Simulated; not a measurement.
Compounds of Ge with 4 ligands, in which OCH3 is traded for H. Quantity: electronic atomisation energy to ground-state atoms, in kcal/mol. No value on the same footing is at hand for n(H) = 3. Structures are relaxed separately at B3LYP-D3(BJ)/def2-TZVP, one conformer each, not searched for the lowest. Cores are frozen in the correlated levels unless marked. Open shells are spin-unrestricted. No spin-orbit coupling. Frozen are the shells of the preceding noble gas and the d and f shells that filled before the atom's block. Non-relativistic. CBS(X,Y): correlation extrapolated as X^-3; Hartree-Fock from the larger set. The bracket is a focal-point correction in the basis named. The first level has limits of its own: it lacks core correlation, which all-electron functionals hold.

| n(H) | species (SMILES) | RI-MP2/CBS(cc-pVTZ,cc-pVQZ)+[CCSD(T)-MP2]/cc-pVTZ | PBE/def2-TZVPD | wB97M-V/def2-TZVPD |
|---|---|---|---|---|
| 0 | C[O][Ge]([O]C)([O]C)[O]C | 1936.9 | 1953.4 | 1927.1 |
| 1 | C[O][GeH]([O]C)[O]C | ? | ? | ? |
| 2 | C[O][GeH2][O]C | 1113.1 | 1118.3 | 1107.3 |
| 4 | [GeH4] (GeH4) | 296.3 | 287.0 | 293.8 |

### Question
Fit a straight line through the known rows at each level by least squares, predict the withheld row (n(H) = 1), and compare with the run.

### Answer

- The known rows have mean n(H) = 2 and Σ(n(H) - mean)² = 8.
- RI-MP2/CBS(cc-pVTZ,cc-pVQZ)+[CCSD(T)-MP2]/cc-pVTZ: mean 1115.433, Σ(n(H) - mean)(y - mean) = -3281.200, slope -410.150 kcal/mol a step; the line gives 1115.433 + (-410.150)×(1 - 2) = 1525.6; the run gives 1522.2, -3.4 from the line, whose largest residual on the known rows is 2.3.
- PBE/def2-TZVPD: mean 1119.567, Σ(n(H) - mean)(y - mean) = -3332.800, slope -416.600 kcal/mol a step; the line gives 1119.567 + (-416.600)×(1 - 2) = 1536.2; the run gives 1533.7, -2.5 from the line, whose largest residual on the known rows is 1.3.
- wB97M-V/def2-TZVPD: mean 1109.400, Σ(n(H) - mean)(y - mean) = -3266.600, slope -408.325 kcal/mol a step; the line gives 1109.400 + (-408.325)×(1 - 2) = 1517.7; the run gives 1514.5, -3.2 from the line, whose largest residual on the known rows is 2.1.
- PBE minus the first level along the series: +16.5, +11.5, +5.2, -9.3 kcal/mol.
